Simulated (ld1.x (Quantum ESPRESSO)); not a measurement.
Building the TM semilocal potential for Ra (PBE, scalar-relativistic).

Input for ld1.x (Quantum ESPRESSO) 7.5:

```
&input
   title='Ra', zed=88., rel=1, dft='PBE', iswitch=3,
   config='[Rn] 6d0 7s2 7p0',
   nld=3, rlderiv=4.55, eminld=-2.0, emaxld=5.0, deld=0.02
 /
 &inputp
   pseudotype=1, tm=.true., lloc=0,
   nlcc=.false.,
   file_pseudopw='Ra.pp', file_wfcaegen='ae.wfc', file_wfcncgen='nc.wfc'
 /
3
7P  2  1   0.00   0.00  4.20  4.20  0.0
6D  3  2   0.00   0.00  3.35  3.35  0.0
7S  1  0   2.00   0.00  4.20  4.20  0.0
 &test
   configts(1)='6d0 7s2 7p0'
 /
```

Command:

```bash
ld1.x < Ra.in > Ra.out
```

The program printed (shortened: banner, matrices, multipoles, cross overlaps and the repeated all-electron block are left out):

```
Program LD1 v.7.5
     --------------------------- All-electron run ----------------------------

     Ra
     scalar relativistic calculation

     atomic number is 88.00
     dft =PBE   lsd =0 sic =0 latt =0  beta=0.20 tr2=1.0E-14
     Exchange-correlation= PBE
                           (   1   4   3   4   0   0   0)
     mesh =1287 r(mesh) =  99.25211 a.u. xmin = -7.00 dx = 0.01250
     1 Ry =  13.60569312 eV, c = 137.03599908

     n l     nl                  e(Ry)          e(Ha)          e(eV)
     1 0     1S 1( 2.00)     -7661.8001     -3830.9000   -104244.1007
     2 0     2S 1( 2.00)     -1408.0449      -704.0224    -19157.4268
     2 1     2P 1( 6.00)     -1185.7713      -592.8857    -16133.2409
     3 0     3S 1( 2.00)      -349.2708      -174.6354     -4752.0714
     3 1     3P 1( 6.00)      -286.8596      -143.4298     -3902.9231
     4 0     4S 1( 2.00)       -85.6922       -42.8461     -1165.9011
     4 1     4P 1( 6.00)       -65.2820       -32.6410      -888.2063
     3 2     3D 1(10.00)      -229.1484      -114.5742     -3117.7227
     5 0     5S 1( 2.00)       -17.8199        -8.9100      -242.4524
     5 1     5P 1( 6.00)       -11.7318        -5.8659      -159.6188
     4 2     4D 1(10.00)       -43.5338       -21.7669      -592.3069
     6 0     6S 1( 2.00)        -2.5699        -1.2850       -34.9655
     5 2     5D 1(10.00)        -5.0862        -2.5431       -69.2018
     4 3     4F 1(14.00)       -20.0286       -10.0143      -272.5029
     6 1     6P 1( 6.00)        -1.2185        -0.6093       -16.5790
     6 2     6D 1( 0.00)        -0.0964        -0.0482        -1.3116
     7 0     7S 1( 2.00)        -0.2412        -0.1206        -3.2814
     7 1     7P 1( 0.00)        -0.0741        -0.0371        -1.0087

     final scf error:  9.0E-16 reached in  35 iterations

     Etot =  -49948.629694 Ry,  -24974.314847 Ha, -679585.727526 eV

     Ekin =   57794.692121 Ry,   28897.346060 Ha,  786336.845134 eV
     Encl = -125675.026770 Ry,  -62837.513385 Ha,-1709895.847462 eV
     Eh   =   18804.243937 Ry,    9402.121968 Ha,  255844.772416 eV
     Exc  =    -872.538981 Ry,    -436.269491 Ha,  -11871.497613 eV

     normalization and overlap integrals

     s(1S/1S) =  1.000000  <r> =   0.0145  <r2> =    0.0003  r(max) =   0.0087
     s(2S/2S) =  1.000000  <r> =   0.0612  <r2> =    0.0044  r(max) =   0.0516
     s(2P/2P) =  1.000000  <r> =   0.0564  <r2> =    0.0039  r(max) =   0.0438
     s(3S/3S) =  1.000000  <r> =   0.1578  <r2> =    0.0285  r(max) =   0.1455
     s(3P/3P) =  1.000000  <r> =   0.1611  <r2> =    0.0301  r(max) =   0.1474
     s(4S/4S) =  1.000000  <r> =   0.3438  <r2> =    0.1333  r(max) =   0.3239
     s(4P/4P) =  1.000000  <r> =   0.3687  <r2> =    0.1543  r(max) =   0.3448
     s(3D/3D) =  1.000000  <r> =   0.1463  <r2> =    0.0250  r(max) =   0.1207
     s(5S/5S) =  1.000000  <r> =   0.7314  <r2> =    0.5980  r(max) =   0.6857
     s(5P/5P) =  1.000000  <r> =   0.8256  <r2> =    0.7653  r(max) =   0.7673
     s(4D/4D) =  1.000000  <r> =   0.3842  <r2> =    0.1700  r(max) =   0.3491
     s(6S/6S) =  1.000000  <r> =   1.6739  <r2> =    3.1346  r(max) =   1.5260
     s(5D/5D) =  1.000000  <r> =   0.9957  <r2> =    1.1296  r(max) =   0.8804
     s(4F/4F) =  1.000000  <r> =   0.3877  <r2> =    0.1772  r(max) =   0.3081
     s(6P/6P) =  1.000000  <r> =   2.0958  <r2> =    4.9617  r(max) =   1.8407
     s(6D/6D) =  1.000000  <r> =   4.3018  <r2> =   22.5470  r(max) =   3.0349
     s(7S/7S) =  1.000000  <r> =   4.7377  <r2> =   25.3693  r(max) =   4.0966
     s(7P/7P) =  1.000000  <r> =   6.9204  <r2> =   54.6808  r(max) =   5.7412

     ------------------------ End of All-electron run ------------------------

     --------------------- Generating NC pseudopotential ---------------------

      Generating local pot.: lloc=0, matching radius rcloc =   4.2000

      Wfc   7P  rcut= 4.148  Using Troullier-Martins method

      Wfc   6D  rcut= 3.312  Using Troullier-Martins method

     ------------------- End of pseudopotential generation -------------------

     Computing logarithmic derivative in   4.55594
     Computing logarithmic derivative in   4.55594
     Computing the partial wave expansion
       no projector for channel:   0
     R is outside the sphere for l=    1 j= 0.00
     R is outside the sphere for l=    2 j= 0.00

     ---------------------- Testing the pseudopotential ----------------------

     Ra
     scalar relativistic calculation

     atomic number is 88.00   valence charge is  2.00
     dft =PBE   lsd =0 sic =0 latt =0  beta=0.20 tr2=1.0E-14
     mesh =1287 r(mesh) =  99.25211 xmin = -7.00 dx = 0.01250

     n l     nl             e AE (Ry)        e PS (Ry)    De AE-PS (Ry)
     3 2     6D   1( 0.00)       -0.09640       -0.09640        0.00000
     1 0     7S   1( 2.00)       -0.24118       -0.24118        0.00000
     2 1     7P   1( 0.00)       -0.07414       -0.07416        0.00003

     eps = 7.0E-15  iter = 14

     Etot =  -49948.629694 Ry,  -24974.314847 Ha, -679585.727526 eV
     Etotps =    -1.110887 Ry,      -0.555444 Ha,     -15.114393 eV

     Ekin =       0.259050 Ry,       0.129525 Ha,       3.524550 eV
     Encl =      -1.678285 Ry,      -0.839142 Ha,     -22.834230 eV
     Ehrt =       0.759273 Ry,       0.379636 Ha,      10.330431 eV
     Ecxc =      -0.450925 Ry,      -0.225462 Ha,      -6.135144 eV

     ---------------------- End of pseudopotential test ----------------------
```

Generation and configuration tests took about 1.7 s on one core of a shared server CPU.

Transferability test of the new file with ld1.x, input:

```
&input
   title='Ra', zed=88., rel=1, dft='PBE', iswitch=2,
   config='[Rn] 6d0 7s2 7p0'
 /
 &test
   file_pseudo='Ra.pp', nconf=8,
   configts(1)='6d0 7s2 7p0',
   configts(2)='6d0 7s1 7p0',
   configts(3)='6d0 7s1.5 7p0',
   configts(4)='6d0 7s1 7p1',
   configts(5)='6d0 7s0 7p2',
   configts(6)='6d1 7s0 7p0',
   configts(7)='6d0.5 7s1.5 7p0',
   configts(8)='6d1 7s1 7p0'
 /
```

```bash
ld1.x < Ra.test.in > Ra.test.out
```

Pseudopotential blocks of its output, shortened (energy terms left out):

```
     ---------------------- Testing the pseudopotential ----------------------

     n l     nl             e AE (Ry)        e PS (Ry)    De AE-PS (Ry)
     3 2     6D   1( 0.00)       -0.09640       -0.09640        0.00000
     1 0     7S   1( 2.00)       -0.24118       -0.24118        0.00000
     2 1     7P   1( 0.00)       -0.07414       -0.07416        0.00003

     eps = 7.2E-15  iter = 14

     Etot =  -49948.629694 Ry,  -24974.314847 Ha, -679585.727526 eV
     Etotps =    -1.110887 Ry,      -0.555444 Ha,     -15.114393 eV

     ---------------------- End of pseudopotential test ----------------------

          ---------------------- Testing the pseudopotential ----------------------

     n l     nl             e AE (Ry)        e PS (Ry)    De AE-PS (Ry)
     3 2     6D   1( 0.00)       -0.44988       -0.44025       -0.00963  !
     1 0     7S   1( 1.00)       -0.56642       -0.56202       -0.00440
     2 1     7P   1( 0.00)       -0.34223       -0.34308        0.00085

     eps = 4.4E-15  iter = 21

     Etot =  -49948.229465 Ry,  -24974.114732 Ha, -679580.282136 eV
     Etotps =    -0.711500 Ry,      -0.355750 Ha,      -9.680454 eV
     dEtot_ae =       0.400229 Ry
     dEtot_ps =       0.399387 Ry,   Delta E=       0.000842 Ry

     ---------------------- End of pseudopotential test ----------------------

          ---------------------- Testing the pseudopotential ----------------------

     n l     nl             e AE (Ry)        e PS (Ry)    De AE-PS (Ry)
     3 2     6D   1( 0.00)       -0.26505       -0.26300       -0.00206
     1 0     7S   1( 1.50)       -0.39858       -0.39825       -0.00033
     2 1     7P   1( 0.00)       -0.20243       -0.20322        0.00079

     eps = 6.6E-15  iter = 21

     Etot =  -49948.470269 Ry,  -24974.235134 Ha, -679583.558436 eV
     Etotps =    -0.951443 Ry,      -0.475722 Ha,     -12.945047 eV
     dEtot_ae =       0.159425 Ry
     dEtot_ps =       0.159444 Ry,   Delta E=      -0.000019 Ry

     ---------------------- End of pseudopotential test ----------------------

          ---------------------- Testing the pseudopotential ----------------------

     n l     nl             e AE (Ry)        e PS (Ry)    De AE-PS (Ry)
     3 2     6D   1( 0.00)       -0.16180       -0.15588       -0.00592  !
     1 0     7S   1( 1.00)       -0.29543       -0.29010       -0.00533  !
     2 1     7P   1( 1.00)       -0.11853       -0.11891        0.00038

     eps = 9.3E-15  iter = 41

     Etot =  -49948.457627 Ry,  -24974.228813 Ha, -679583.386436 eV
     Etotps =    -0.941056 Ry,      -0.470528 Ha,     -12.803721 eV
     dEtot_ae =       0.172067 Ry
     dEtot_ps =       0.169831 Ry,   Delta E=       0.002236 Ry

     ---------------------- End of pseudopotential test ----------------------

          ---------------------- Testing the pseudopotential ----------------------

     n l     nl             e AE (Ry)        e PS (Ry)    De AE-PS (Ry)
     3 2     6D   1( 0.00)       -0.21885       -0.18400       -0.03485  !
     1 0     7S   1( 0.00)       -0.33993       -0.31449       -0.02544  !
     2 1     7P   1( 2.00)       -0.15347       -0.15019       -0.00329

     eps = 6.5E-15  iter = 33

     Etot =  -49948.276131 Ry,  -24974.138065 Ha, -679580.917059 eV
     Etotps =    -0.771006 Ry,      -0.385503 Ha,     -10.490065 eV
     dEtot_ae =       0.353563 Ry
     dEtot_ps =       0.339882 Ry,   Delta E=       0.013681 Ry

     ---------------------- End of pseudopotential test ----------------------

          ---------------------- Testing the pseudopotential ----------------------

     n l     nl             e AE (Ry)        e PS (Ry)    De AE-PS (Ry)
     3 2     6D   1( 1.00)       -0.40653       -0.41361        0.00708  !
     1 0     7S   1( 0.00)       -0.53072       -0.51210       -0.01862  !
     2 1     7P   1( 0.00)       -0.31751       -0.30568       -0.01184  !

     eps = 6.2E-16  iter = 10

     Etot =  -49948.109350 Ry,  -24974.054675 Ha, -679578.647889 eV
     Etotps =    -0.604300 Ry,      -0.302150 Ha,      -8.221921 eV
     dEtot_ae =       0.520344 Ry
     dEtot_ps =       0.506587 Ry,   Delta E=       0.013756 Ry

     ---------------------- End of pseudopotential test ----------------------

          ---------------------- Testing the pseudopotential ----------------------

     n l     nl             e AE (Ry)        e PS (Ry)    De AE-PS (Ry)
     3 2     6D   1( 0.50)       -0.08846       -0.09486        0.00640  !
     1 0     7S   1( 1.50)       -0.23432       -0.23308       -0.00125
     2 1     7P   1( 0.00)       -0.07231       -0.07146       -0.00086

     eps = 2.8E-15  iter = 19

     Etot =  -49948.557130 Ry,  -24974.278565 Ha, -679584.740251 eV
     Etotps =    -1.040607 Ry,      -0.520303 Ha,     -14.158174 eV
     dEtot_ae =       0.072563 Ry
     dEtot_ps =       0.070281 Ry,   Delta E=       0.002283 Ry

     ---------------------- End of pseudopotential test ----------------------

          ---------------------- Testing the pseudopotential ----------------------

     n l     nl             e AE (Ry)        e PS (Ry)    De AE-PS (Ry)
     3 2     6D   1( 1.00)       -0.08275       -0.08827        0.00552  !
     1 0     7S   1( 1.00)       -0.22924       -0.22504       -0.00420
     2 1     7P   1( 0.00)       -0.07170       -0.06870       -0.00299

     eps = 6.6E-15  iter = 23

     Etot =  -49948.484125 Ry,  -24974.242063 Ha, -679583.746967 eV
     Etotps =    -0.971900 Ry,      -0.485950 Ha,     -13.223371 eV
     dEtot_ae =       0.145568 Ry
     dEtot_ps =       0.138988 Ry,   Delta E=       0.006581 Ry

     ---------------------- End of pseudopotential test ----------------------
```
